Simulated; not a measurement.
V+, 22 electrons, occupied as [Ar] 3d4 (the NIST ground configuration). Calculated with a radial shooting solver on a logarithmic mesh with Libxc functionals: non-relativistic Kohn-Sham, PBE, spin-polarised, spherical densities, point nucleus; open shells are filled with parallel spins first.

Radial electron density D(r) = 4 pi r^2 rho(r):

r (bohr),D(r) (e/bohr),spin D(r)
0.004273,1.541,-0.000149
0.004895,1.966,-0.000190
0.005608,2.497,-0.000242
0.006374,3.114,-0.000301
0.007303,3.917,-0.000379
0.008367,4.896,-0.000474
0.009585,6.077,-0.000588
0.01098,7.481,-0.000724
0.01258,9.124,-0.000884
0.0143,10.89,-0.00106
0.01638,13.00,-0.00126
0.01877,15.30,-0.00149
0.0215,17.73,-0.00174
0.02464,20.19,-0.00199
0.028,22.40,-0.00224
0.03208,24.47,-0.00251
0.03675,26.08,-0.00278
0.04211,27.05,-0.00307
0.04824,27.25,-0.00340
0.05483,26.72,-0.00379
0.06282,25.47,-0.00432
0.07197,23.80,-0.00499
0.08245,22.12,-0.00572
0.09447,20.93,-0.00615
0.1074,20.66,-0.00560
0.123,21.52,-0.00251
0.1409,23.47,0.00579
0.1615,26.03,0.0235
0.185,28.38,0.0566
0.2119,29.55,0.113
0.2409,28.92,0.195
0.276,26.19,0.322
0.3162,21.80,0.497
0.3622,16.80,0.724
0.415,12.47,1.00
0.4717,9.918,1.30
0.5404,9.136,1.64
0.6191,9.881,1.98
0.7093,11.14,2.25
0.8126,11.88,2.43
0.9236,11.55,2.48
1.058,10.12,2.41
1.212,8.002,2.23
1.389,5.765,1.95
1.591,3.843,1.62
1.808,2.489,1.31
2.072,1.517,0.985
2.374,0.9099,0.704
2.72,0.5400,0.473
3.116,0.3132,0.295
3.57,0.1733,0.169
4.057,0.09262,0.0919
4.648,0.04298,0.0429
5.325,0.01741,0.0174
6.101,0.005957,0.00596
6.99,0.001671,0.00167
7.945,0.0004111,0.000411

D(r) has 3 maxima, at r = 0.0467, 0.217, 0.832 bohr, and minima at 0.104, 0.536 bohr, inside which lie 2.13, 10.53 electrons.

Time and hardware: the run behind this took 0.13 s (wall time) on one thread (processor not recorded).
